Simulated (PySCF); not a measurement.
**Electronic structure of Rn²⁺ (radon, charge +2) at the UHF level**

Configuration: [Xe] 4f14 5d10 6s2 6p4, high-spin 3P determinant. Calculation: PySCF 2.14, in cc-pVDZ-PP with ECP60MDF (4s3p2d, 23 functions); a scalar-relativistic core potential.

```
Total energy                                                  : -286.442671 hartree
One-electron energy                                           : -481.2099 hartree
Hartree (Coulomb) energy                                      : 213.7503 hartree
Exchange energy                                               : -18.9831 hartree
⟨S²⟩                                                          : 2.0049
⟨L²⟩                                                          : 2.012
Sum of ⟨r⟩                                                    : 30.52 bohr
Sum of ⟨r²⟩                                                   : 50.46 bohr²
Traceless quadrupole moment −½Σ⟨3z² − r²⟩ along its main axis : -2.46 e·bohr²
Time after the integrals                                      : 0.09 s of wall time on 1 thread of AMD EPYC 7R43 64-Core Processor (shared host)
```

```json
{"shell": "5s α", "electrons": "1", "mean orbital energy (hartree)": "-9.06728", "spread (hartree)": "0", "rms radius, mean of both spins (bohr)": "0.829"}
{"shell": "5s β", "electrons": "1", "mean orbital energy (hartree)": "-9.04405", "spread (hartree)": "0", "rms radius, mean of both spins (bohr)": "0.829"}
{"shell": "5p α", "electrons": "3", "mean orbital energy (hartree)": "-6.27600", "spread (hartree)": "0.03233", "rms radius, mean of both spins (bohr)": "0.932"}
{"shell": "5p β", "electrons": "3", "mean orbital energy (hartree)": "-6.25658", "spread (hartree)": "0.01024", "rms radius, mean of both spins (bohr)": "0.932"}
{"shell": "5d α", "electrons": "5", "mean orbital energy (hartree)": "-2.82465", "spread (hartree)": "0.03628", "rms radius, mean of both spins (bohr)": "1.15"}
{"shell": "5d β", "electrons": "5", "mean orbital energy (hartree)": "-2.80527", "spread (hartree)": "0.02151", "rms radius, mean of both spins (bohr)": "1.15"}
{"shell": "6s α", "electrons": "1", "mean orbital energy (hartree)": "-1.81424", "spread (hartree)": "0", "rms radius, mean of both spins (bohr)": "1.95"}
{"shell": "6s β", "electrons": "1", "mean orbital energy (hartree)": "-1.62699", "spread (hartree)": "0", "rms radius, mean of both spins (bohr)": "1.95"}
{"shell": "6p α", "electrons": "3", "mean orbital energy (hartree)": "-1.11574", "spread (hartree)": "0.06011", "rms radius, mean of both spins (bohr)": "2.40"}
{"shell": "6p β", "electrons": "1", "mean orbital energy (hartree)": "-1.02827", "spread (hartree)": "0", "rms radius, mean of both spins (bohr)": "2.40"}
```

Energies and moments cover only the electrons outside the core potential. Spin-orbit coupling is strong in this species (close to jj coupling), so the high-spin LS determinant is a model state, not a physical level.
